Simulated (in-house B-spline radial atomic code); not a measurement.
Fl²⁺. Computed with a B-spline radial atomic code. Model: all-electron spherical atom, spin shells full or empty, radial basis limit, no spin-orbit coupling, Breit or QED, empty-state partial waves extrapolated as (l+1/2)^-4, RPA, G0W0 and static COHSEX of the highest shell as one setting changes (uncorrelated shells keep exact exchange).

Configuration taken from the isoelectronic series.

Empty levels are discrete states of a finite basis, so the steps are uneven.

Without the two-electron picture change, core correlation of heavy ions comes too large.

Given: element Fl; charge 2; filled core Rn; hamiltonian one-electron scalar X2C; mean-field start Hartree-Fock; highest l of empty states 9; nuclear rms radius 6.1036 fm; lowest nl shells left uncorrelated 0; highest mean-field shell 7s; box radius 17.55 bohr.

Shell: 5f 7 7, 6d 5 5, 7s 1 1 (electrons up and down).

```
highest empty level kept (hartree)  RPA correlation energy (hartree)  G0W0 level (eV)  G0W0 minus most complete (meV)  COHSEX level (eV)  linearised minus solved G0W0 (meV)
                                 3                          -0.65093          -34.839                           849.5            -35.704                                -0.1
                                 6                           -1.2689          -35.119                           569.3            -36.233                                -0.1
                              10.5                           -1.8354          -35.296                           392.6            -36.619                                -0.1
                                18                           -2.5207          -35.461                           227.6            -36.993                                -0.1
                                30                           -3.1185          -35.534                           154.3            -37.162                                -0.2
                                54                                 ?                ?                               ?                  ?                                   ?
                                90                           -4.9057           -35.63                            58.1            -37.387                                -0.2
                               180                                 ?                ?                               ?                  ?                                   ?
                               360                           -7.0833          -35.674                            14.1            -37.495                                -0.2
                               750                           -8.1504          -35.682                             6.7            -37.516                                -0.2
                              1800                           -9.1169          -35.686                               2            -37.531                                -0.2
                              6000                           -9.8824          -35.688                               0            -37.537                                -0.2
```

Task: What follows for highest empty level kept = 180?

Result: RPA correlation energy -6.1204 hartree; G0W0 level -35.661 eV; G0W0 minus most complete 27.1 meV; COHSEX level -37.462 eV; linearised minus solved G0W0 -0.2 meV.

Task: What follows for highest empty level kept = 54?

Result: RPA correlation energy -3.9058 hartree; G0W0 level -35.586 eV; G0W0 minus most complete 102.7 meV; COHSEX level -37.283 eV; linearised minus solved G0W0 -0.2 meV.

Timing: 12 timed runs behind this took 1.7 to 4 s of wall time each (median 3 s), on one thread of Arm Neoverse V2. The hosts were shared with other jobs.
